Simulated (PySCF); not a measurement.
Geometry (Å), X unknown:
```tsv
atom	x	y	z
X1	0.64	-0.01	0.46
O2	0.64	0.00	2.16
O3	2.24	-0.03	-0.12
C4	-0.28	1.76	-0.23
H5	0.20	2.66	0.18
H6	-1.34	1.77	0.09
H7	-0.23	1.81	-1.33
C8	-0.31	-1.77	-0.20
H9	-0.37	-1.76	-1.30
H10	-1.33	-1.84	0.22
H11	0.24	-2.67	0.10
```

Total charge 0, multiplicity 1, PBE0-D3(BJ)/def2-SVP geometry.

GIAO shieldings of the other atoms, PBE0, x2c-TZVPall-2c with free s on X and pcSseg-1 elsewhere, two-component X2C with screened spin–orbit coupling, gas phase (PySCF).

```tsv
atoms	spin-free (ppm)	with spin–orbit (ppm)
O2/O3	-566.6	-569.4
C4/C8	158.8	132.9
H5/H6/H7/H9/H10/H11	30.02	29.78
```

The difference holds spin–orbit coupling.

**Question.** What is X, and roughly what is its own shielding with spin–orbit coupling?

**Answer.** X is tungsten (W); σ = 2511 ppm at X1. The compound is SMILES [CH3][W]([CH3])(=[O])=[O], C$_{2}$H$_{6}$O$_{2}$W.

Time and hardware: of two timed runs behind this (inputs of 11 atoms), the shorter needed 75 s of wall time and the longer 5.5 min, on one thread of Arm Neoverse V1. The hosts were shared, so the times are rough.
